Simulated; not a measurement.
Task: Species: Es. Configuration: [Rn] 5f11 7s2. Method: scalar-relativistic Kohn-Sham, PBE, spin-polarised, spherical densities, finite nucleus; open shells are filled with parallel spins first (spin-orbit coupling, left out, can overturn this in heavy ions); Fermi nuclear charge, rms radius 5.85 fm (estimated from 0.836 A^(1/3) + 0.57 fm); hard spherical wall at 5 bohr; computed with a radial shooting solver on a logarithmic mesh with Libxc functionals. Some entries of the table are withheld. Estimate them.

orbital,occ.,eigenvalue (eV),<r> (bohr)
1s down,1,-138983.4,0.01220
1s up,1,-138983.4,0.01220
2s up,1,-26744.12,0.05115
2s down,1,-26744.11,0.05115
2p up,3,-21599.14,0.04873
2p down,3,-21599.13,0.04873
3s up,1,-6904.735,0.1322
3s down,1,-6904.336,0.1322
3p up,3,-5500.165,0.1382
3p down,3,-5499.740,0.1382
3d up,5,-4415.044,0.1262
3d down,5,-4414.708,0.1262
4s up,1,-1828.533,0.2841
4s down,1,-1828.280,0.2841
4p up,3,-1371.009,0.3093
4p down,3,-1370.802,0.3093
4d up,5,-957.7101,0.3197
4d down,5,-957.4771,0.3197
4f up,7,-537.1237,0.3100
4f down,7,-536.7454,0.3100
5s up,1,-415.2176,0.5783
5s down,1,-414.0199,0.5777
5p up,3,-269.2003,0.6553
5p down,3,-267.6679,0.6546
5d up,5,-128.6723,0.7582
5d down,5,-126.8886,0.7575
6s up,1,-55.0462,1.277
6s down,1,-53.4809,1.283
6p up,3,-21.6282,1.637
6p down,3,-20.5596,1.654
5f up,7,-1.7477,1.150
5f down,4,-0.0729,1.173
7s up,1,1.0464,2.909
7s down,1,1.2800,2.920
6d up,0,3.7094,(1)
6d down,0,4.0890,(2)
7p up,0,9.2441,3.113
7p down,0,9.4934,3.114
6f up,0,19.2733,3.167
6f down,0,19.4731,3.160

Result: 
(1) 6d up <r> (bohr): 2.507
(2) 6d down <r> (bohr): 2.535

Timing: the calculation behind this took 0.27 s (wall time) on one thread (processor not recorded).
